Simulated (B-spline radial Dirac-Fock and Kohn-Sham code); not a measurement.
The computed values come from a radial atomic solver: Dirac-Fock (average of configuration) total-energy differences with a finite nucleus, the Breit interaction including its frequency dependence, and self-energy and vacuum-polarisation corrections. Correlation and solid-state effects are left out.

**Question.** Identify the element and charge state from the binding energies below (tabulated ground configuration; the least bound level is included).

```tsv
level	binding energy (eV)
1s	41100.2
2p1/2	6822.0
3s	2064.4
3p1/2	1901.2
3d3/2	1529.4
3d5/2	1510.4
4p3/2	748.6
```

**Answer.** Ce²²⁺: Z = 58 with 36 electrons, [Ar] 3d10 4s2 4p6. The hydrogen-like estimate √(E/Ry) = 55.0 for the K level lies 3.0 below Z (screening lowers it, relativity raises it); the outermost level, at 748.6 eV, fixes the charge.

**Question.** An atom or ion in its tabulated ground configuration has these computed binding energies (the last is its least bound level). Which is it?

```csv
level,binding energy (eV)
1s,181457.7
2s,39907.0
3p1/2,13110.6
3d3/2,10116.0
4p1/2,6057.6
4p3/2,5295.4
4d,4888.4
```

**Answer.** Mt⁶⁷⁺: Z = 109 with 42 electrons, [Kr] 4d6. The hydrogen-like estimate √(E/Ry) = 115.5 for the K level lies 6.5 above Z (screening lowers it, relativity raises it); the outermost level, at 4888.4 eV, fixes the charge.

**Question.** Identify the element and charge state from the binding energies below (tabulated ground configuration; the least bound level is included).

```
level  binding energy (eV)
   M1               2236.3
   M4               1491.7
   M5               1453.4
   N1                537.8
   N5                265.1
 O2,3                108.1
 N6,7                99.14
```

**Answer.** Ho⁶⁺: Z = 67 with 61 electrons, [Kr] 4d10 4f9 5s2 5p4.

**Question.** Identify the element and charge state from the binding energies below (tabulated ground configuration; the least bound level is included).

| level | binding energy (eV) |
| --- | --- |
| 1s | 113349.9 |
| 2p1/2 | 21059.9 |
| 3p1/2 | 5736.4 |
| 4d3/2 | 1445.7 |
| 4f5/2 | 1063.1 |
| 4f7/2 | 1052.6 |
| 5p | 823.9 |

**Answer.** Pa²⁷⁺: Z = 91 with 64 electrons, [Kr] 4d10 4f14 5s2 5p2. The hydrogen-like estimate √(E/Ry) = 91.3 for the K level lies 0.3 above Z (screening lowers it, relativity raises it); the outermost level, at 823.9 eV, fixes the charge.
